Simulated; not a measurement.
# A barrier at the coupled-cluster level

Start structure (C₂H₁₄AlNOSi₂, singlet), relaxed at PBE0-D4/def2-TZVP:

Al1  (0.646, 0.486, -0.002)
C2  (0.899, 1.447, 1.694)
C3  (2.128, 0.199, -1.246)
N4  (-0.630, -0.861, 0.036)
Si5  (-2.119, -0.588, 0.821)
Si6  (-0.294, -2.351, -0.762)
H7  (-0.412, 2.729, -0.692)
O8  (-0.548, 1.810, -0.948)
H9  (-0.040, 1.665, 2.215)
H10  (1.504, 0.852, 2.387)
H11  (1.429, 2.399, 1.567)
H12  (1.802, -0.214, -2.206)
H13  (2.872, -0.491, -0.836)
H14  (2.655, 1.135, -1.460)
H15  (-2.049, -0.542, 2.307)
H16  (-2.647, 0.774, 0.420)
H17  (-3.166, -1.564, 0.419)
H18  (-0.422, -2.251, -2.245)
H19  (1.093, -2.808, -0.471)
H20  (-1.239, -3.405, -0.299)
H21  (-1.460, 1.577, -0.699)
(Å)

The step: C₂H₁₂AlNSi₂ ([CH3][Al]([CH3])[N]([SiH3])[SiH3]) + H₂O → CH₁₀AlNOSi₂ ([CH3][Al]([OH])[N]([SiH3])[SiH3]) + CH₄; bonds formed: C2–H7; dative contacts that become bonds: Al1–O8; bonds broken: Al1–C2, H7–O8. Program: an electronic-structure code. Basis: def2-TZVPP and def2-QZVPP. Cores are frozen in the correlated methods. Extrapolation: Hartree–Fock as exp(−7.88 √X), correlation as X^−2.97. Energies below are by CCSD(T) at an estimated basis limit (MP2 extrapolated from triple and quadruple zeta, plus CCSD(T) − MP2 in triple zeta).

**Question.** What are the electronic barrier and the energy of the step, from the start structure to the end structure? (Judge from chemistry; the value comes from the calculation.)

**Answer.** The calculation gives: Barrier 79.1 kJ/mol; step energy -77.0 kJ/mol (downhill); reverse barrier, their difference, 156.0 kJ/mol. Barrier and step energy count from the start structure, the reverse barrier from the end structure.

The saddle point: One imaginary mode of 1211i cm⁻¹.
```json
{"pair": "Al1–O8", "start (Å)": "2.02", "saddle (Å)": "1.86", "end (Å)": "1.70"}
{"pair": "C2–H7", "start (Å)": "3.01", "saddle (Å)": "1.49", "end (Å)": "1.09"}
{"pair": "Al1–C2", "start (Å)": "1.97", "saddle (Å)": "2.12", "end (Å)": "3.12"}
{"pair": "H7–O8", "start (Å)": "0.96", "saddle (Å)": "1.19", "end (Å)": "2.74"}
```

Zero-point energy (harmonic, PBE0-D4): ZPE is 403.6 kJ/mol at the start and 392.7 kJ/mol at the saddle, so the barrier goes from 79.1 to 68.2 kJ/mol.

The T1 diagnostic stays at or below 0.012.

The step is the kind of ligand exchange by which a precursor binds to a hydroxyl group, or is hydrolysed, in atomic layer deposition of oxides. Here a small cluster stands in for the surface site.

Labels in which every atom is bracketed show which atoms are joined, not bond orders.

For scale, one of the runs: CCSD(T)/def2-TZVPP, 446 basis functions, launched by `dft run in.yaml --threads 4 --pin off --events-out ev --progress --plain --max-ram 46080MiB --backend cuda --devices 0, --max-vram 37GiB`. Time: 41 s of wall clock on 4 CPU threads of an AMD EPYC 7R13 and a share of one NVIDIA H100; the host was shared. Peak host memory: 0.93 GiB.
